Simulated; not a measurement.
Values are calculated unless marked as measured or tabulated.
Task: The dubnium ion Db14+ is in [Hg] 5f(5/2: 6, 7/2: 3) 6p(1/2: 2, 3/2: 0). Level of theory: Dirac Kohn-Sham, relativistic LDA (MacDonald-Vosko exchange, VWN5 correlation), spin-unpolarised, spherical densities, finite nucleus; Fermi nuclear charge, rms radius of each element as measured or else 0.836 A^(1/3) + 0.57 fm (a radial shooting solver on a logarithmic mesh with Libxc functionals). Sub-shells are occupied by j as written (lower j first in brackets). One electron is removed from 5f7/2, 6s1/2, 6p1/2, 5f5/2 in turn, with full relaxation. Which removal costs least, and what does each cost?

Result: 5f7/2 281.85 eV; 5f5/2 286.33 eV; 6p1/2 292.82 eV; 6s1/2 326.66 eV. The 5f7/2 electron leaves first.

Cost: 5 timed runs behind this took 0.24 to 0.25 s of wall time each (median 0.24 s), on one thread (processor not recorded).
